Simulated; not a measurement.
Reactions of `OBC(F)S`.

Gas-phase electronic energies from the program, PBE0-D4/def2-TZVP geometries. CBS: MP2 limit from def2 TZ/QZ plus the TZ coupled-cluster correction, frozen cores. This one scheme is used for every species. DFT in def2-TZVPP. B3LYP here is the variant with VWN-RPA as its local correlation; programs differ in this. def2 core potentials past Kr. For Sb, Sn outer-core shells are correlated without core-valence functions, which leaves a few kJ/mol of doubt a bond. Each species was taken in one conformer, which may not be the lowest.

| reaction | B3LYP-D4 (eV) | ωB97M-V (eV) | PBE-D4 (eV) | CCSD(T)/CBS(def2) (eV) |
| --- | --- | --- | --- | --- |
| `OBC(F)S` + H₂ → `FCS` + `BO` | -0.08 | -0.06 | -0.01 | -0.08 |
| `OBC(F)S` + `C[SiH2]O` → `C[SiH](O)BO` + `FCS` | 0.44 | 0.49 | 0.38 | 0.45 |
| `OBC(F)S` + `OCF` → `OBOCF` + `FCS` | -1.26 | -1.24 | -1.16 | -1.24 |
| `OBC(F)S` + `OBF` → `OBOBF` + `FCS` | -1.07 | -1.02 | -0.94 | -1.03 |
| `OBC(F)S` + stibine → `O[BH][SbH2]` + `FCS` | 0.13 | 0.15 | 0.09 | 0.06 |
| `OBC(F)S` + `BN` → `BNC(F)S` + `BO` | 0.67 | 0.68 | 0.69 | 0.66 |
| `OBC(F)S` + `[OH][SnH3]` → `OB[O][SnH3]` + `FCS` | -1.50 | -1.48 | -1.40 | -1.49 |
| `OBC(F)S` + `C=CCCO` → `OBCCO` + `C=CC(F)S` | -0.03 | -0.03 | -0.02 | -0.03 |

Largest T1 diagnostic: 0.015, for `O[BH][SbH2]`.

Wall-clock times of runs on species here (2 to 13 atoms): PBE-D4/def2-TZVPP single point (19 runs), 0.1 to 4.2 s each; CCSD(T)/def2-TZVPP single point (19 runs), 0.1 s to 3.7 min each. They ran on 2 to 4 threads of various Arm Neoverse and Intel Xeon processors (where recorded). Some hosts were shared, so the times are rough. The program was a development build.
